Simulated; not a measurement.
Values are calculated unless marked as measured or tabulated.
Problem. Coulomb parameter of the 4d shell of the molybdenum ion Mo3+ in the model configuration [Kr] 4d1.5 5p1.5, as a second difference U = [E(n + 0.25) + E(n - 0.25) - 2 E(n)] / (0.25)^2 with all orbitals relaxed. "Bare": the charge of the atom changes with n. "Screened": the 5p shell takes up the change at fixed total charge, which measures U(4d,4d) + U(5p,5p) - 2 U(4d,5p). Level of theory: Dirac Kohn-Sham, PBE, spin-unpolarised, spherical densities, point nucleus; open shells are shared between the two j in proportion to 2j + 1 (a radial shooting solver on a logarithmic mesh with Libxc functionals). Estimate both.

Solution. U(bare) = 13.202 eV, U(screened by 5p) = 2.380 eV.

Time and hardware: 5 timed runs behind this took 0.1 to 0.12 s of wall time each (median 0.11 s), on one thread (processor not recorded).
